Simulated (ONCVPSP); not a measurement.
Scattering properties, ONCV potential for Am

* Element: americium (Am)
* Generator: ONCVPSP 4.0.1
* Type: optimised norm-conserving Vanderbilt (ONCV)
* Functional: PBE
* Relativity: scalar-relativistic
* Frozen core: [Xe] 4f14 5d10 5f6
* Valence charge: 11
* Reference configuration: 6s2 6p6 6d1 7s2
* Partial waves: 6s+7s: rc 2.15 bohr, ncon 4, nbas 7, qcut 5 1/bohr, 2 projectors; 6p: rc 2.10 bohr, ncon 4, nbas 9, qcut 5.2 1/bohr, 3 projectors, debl 3.7 Ha; 6d: rc 4.00 bohr, ncon 4, nbas 8, qcut 4.5 1/bohr, 3 projectors, debl 3.4 Ha
* Local potential: polynomial inside 2.10 bohr (lpopt 1, dvloc0 0 Ha)
* Core correction: Teter function, fcfact 1.75, rcfact 1.45

The phase is arctan(r·R′/R) of the radial function R(r), unwrapped; energies in Ha, scanned from -3 to 5 Ha. A pole is an energy at which the radial function vanishes at the test radius. The pseudo phase is shifted by a multiple of π to meet the all-electron one at the reference energy, and phase errors are pseudo minus all-electron; the curves can meet again beyond the range given. Levels narrower than the energy grid can be missing from the lists of poles.

Question: For each channel, where are the poles, and over which energies does the pseudopotential scatter like the atom?

Answer:

```csv
channel,radius (bohr),reference energy (Ha),"poles, all-electron","poles, pseudo",unbroken range about the reference energy with phases within 0.05 rad,phase error 1 Ha above the reference energy (rad)
s,2.18,-0.16,"-1.70, 4.27","-1.70, 3.84",below 4.3,-0.007
p,2.13,-0.93,-0.11,-0.11,the whole range,-0.000
d,4.06,-0.08,"0.05, 1.42, 3.65","0.09, 2.00, 3.65",-0.1 to 0.1,+1.976
```

Phases in the d channel:

```json
{"E (Ha)": "-2.98", "all-electron": "1.458", "pseudo": "1.460"}
{"E (Ha)": "-2.76", "all-electron": "1.452", "pseudo": "1.455"}
{"E (Ha)": "-2.54", "all-electron": "1.447", "pseudo": "1.450"}
{"E (Ha)": "-2.32", "all-electron": "1.440", "pseudo": "1.444"}
{"E (Ha)": "-2.10", "all-electron": "1.432", "pseudo": "1.437"}
{"E (Ha)": "-1.88", "all-electron": "1.423", "pseudo": "1.428"}
{"E (Ha)": "-1.66", "all-electron": "1.412", "pseudo": "1.418"}
{"E (Ha)": "-1.44", "all-electron": "1.397", "pseudo": "1.406"}
{"E (Ha)": "-1.22", "all-electron": "1.378", "pseudo": "1.389"}
{"E (Ha)": "-1.00", "all-electron": "1.352", "pseudo": "1.367"}
{"E (Ha)": "-0.78", "all-electron": "1.311", "pseudo": "1.334"}
{"E (Ha)": "-0.56", "all-electron": "1.236", "pseudo": "1.273"}
{"E (Ha)": "-0.34", "all-electron": "1.024", "pseudo": "1.099"}
{"E (Ha)": "-0.12", "all-electron": "-0.791", "pseudo": "-0.767"}
{"E (Ha)": "0.10", "all-electron": "-1.646", "pseudo": "-1.586"}
{"E (Ha)": "0.32", "all-electron": "-1.980", "pseudo": "-1.734"}
{"E (Ha)": "0.54", "all-electron": "-3.291", "pseudo": "-1.861"}
{"E (Ha)": "0.76", "all-electron": "-4.354", "pseudo": "-2.090"}
{"E (Ha)": "0.98", "all-electron": "-4.563", "pseudo": "-2.866"}
{"E (Ha)": "1.20", "all-electron": "-4.653", "pseudo": "-4.082"}
{"E (Ha)": "1.42", "all-electron": "-4.713", "pseudo": "-4.440"}
{"E (Ha)": "1.64", "all-electron": "-4.768", "pseudo": "-4.578"}
{"E (Ha)": "1.86", "all-electron": "-4.837", "pseudo": "-4.663"}
{"E (Ha)": "2.08", "all-electron": "-4.976", "pseudo": "-4.746"}
{"E (Ha)": "2.30", "all-electron": "-5.677", "pseudo": "-4.914"}
{"E (Ha)": "2.52", "all-electron": "-7.412", "pseudo": "-6.890"}
{"E (Ha)": "2.74", "all-electron": "-7.667", "pseudo": "-7.647"}
{"E (Ha)": "2.96", "all-electron": "-7.750", "pseudo": "-7.748"}
{"E (Ha)": "3.18", "all-electron": "-7.794", "pseudo": "-7.794"}
{"E (Ha)": "3.40", "all-electron": "-7.825", "pseudo": "-7.825"}
{"E (Ha)": "3.62", "all-electron": "-7.850", "pseudo": "-7.851"}
{"E (Ha)": "3.84", "all-electron": "-7.874", "pseudo": "-7.875"}
{"E (Ha)": "4.06", "all-electron": "-7.900", "pseudo": "-7.902"}
{"E (Ha)": "4.28", "all-electron": "-7.933", "pseudo": "-7.939"}
{"E (Ha)": "4.50", "all-electron": "-7.986", "pseudo": "-8.003"}
{"E (Ha)": "4.72", "all-electron": "-8.108", "pseudo": "-8.176"}
{"E (Ha)": "4.94", "all-electron": "-8.777", "pseudo": "-9.534"}
```

Time and hardware: the ONCVPSP run behind this needed 8.9 s of wall time on one thread (processor not recorded).
